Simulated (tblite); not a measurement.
Compound: C6H10GeOSi.
Numbering: `[CH:1]#[C:2][GeH2:3][C@@H:4]1[C:5](=[O:6])[SiH2:7][C@@H:8]1[CH3:9]` (hydrogens: H10 on C1; H11, H12 on Ge3; H13 on C4; H14, H15 on Si7; H16 on C8; H17, H18, H19 on C9)

Computed with GFN2-xTB (tblite), gas phase: L-BFGS steps from a force-field or distance-geometry start until the largest atomic force falls under 0.01 eV/Å.

Geometry at step 100:
```
atom  x, y, z in Å
C1      2.8848   -1.6163   -0.6727
C2      2.3214   -0.5553   -0.7348
Ge3     1.4219    1.1090   -0.9177
C4     -0.4147    1.1401   -0.1369
C5     -0.3498    1.4353    1.3368
O6      0.3178    2.2766    1.8901
Si7    -1.6768    0.1068    1.7845
C8     -1.3821   -0.0711   -0.1163
C9     -0.7846   -1.3991   -0.5596
H10     3.3738   -2.5480   -0.6180
H11     2.2473    2.1667   -0.2469
H12     1.3578    1.3951   -2.4019
H13    -0.8707    2.0080   -0.6278
H14    -1.2972   -1.0140    2.6361
H15    -2.9823    0.6592    2.1410
H16    -2.2579    0.1249   -0.7444
H17    -0.4262   -1.3333   -1.5865
H18    -1.5417   -2.1797   -0.5075
H19     0.0495   -1.6959    0.0752
```

Problem. What forces act on the atoms?

Solution. 
```
atom  Fx (eV/Å)  Fy (eV/Å)  Fz (eV/Å)
  C1      0.020     -0.019      0.000
  C2      0.023      0.002     -0.007
 Ge3      0.039     -0.019     -0.007
  C4     -0.056      0.026      0.014
  C5      0.029      0.153      0.024
  O6     -0.038     -0.172     -0.058
 Si7     -0.044      0.019     -0.006
  C8     -0.016      0.013      0.038
  C9     -0.016      0.010      0.018
 H10      0.011      0.025      0.024
 H11     -0.040     -0.049     -0.035
 H12      0.002     -0.009      0.037
 H13     -0.025     -0.038      0.014
 H14      0.017     -0.005     -0.012
 H15      0.028      0.006      0.014
 H16      0.047      0.005      0.037
 H17      0.036     -0.021     -0.049
 H18     -0.004     -0.003     -0.023
 H19     -0.013      0.073     -0.023
```

The largest, 0.19 eV/Å, acts on O6; the rms over all components is 0.041 eV/Å. The forces sum to zero within rounding, as they must for an isolated molecule in no field.

Problem. Give the force on O6 in Eh/bohr and in nN.

Solution. 0.185 eV/Å ÷ 51.422 = 0.00361 Eh/bohr, and 0.185 eV/Å × 1.602 = 0.30 nN.

Problem. How far is this geometry from the end of the optimisation?

Solution. 0.091 eV above it, and 0.837 Å rms away after alignment. The bonds farthest from their final lengths, with half the difference of the two atoms' forces along the bond (positive lengthens):

```
   bond  now (Å)  final (Å)  force along bond (eV/Å)
  C4–C5    1.504      1.498                    +0.02
  C4–C8    1.550      1.543                    -0.01
Ge3–H12    1.513      1.509                    -0.02
 Ge3–C4    1.996      1.999                    +0.05
 Si7–C8    1.932      1.929                    -0.02
 C4–H13    1.096      1.094                    -0.03
```

The angle farthest from its final value is Ge3–C4–C5, 110.3° against 103.5°.

What follows is the cost of the whole relaxation. On one thread of an Arm Neoverse V2 (shared host), this took 2.0 s.
